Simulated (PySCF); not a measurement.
silicon monoxide (OSi), singlet, geometry from GFN2-xTB.

The PySCF input:
```python
from pyscf import gto, scf, dft

mol = gto.M(
    atom='''
Si   -0.00000000   -0.00000000   -0.54858264
O     0.00000000    0.00000000    0.96001962
''',
    basis='def2-svp',
    verbose=4,
)

mf = dft.RKS(mol)
mf.xc = 'x3lyp'
mf.kernel()
```

Task: What does this run give for the Mulliken (on the basis functions themselves) charges in atom order, dipole moment, total energy?

Result: 
```yaml
Mulliken (on the basis functions themselves) charges in atom order: Si1 0.38, O2 -0.38
dipole_moment: 2.64 D
total_energy: -364.5177 Eh
```
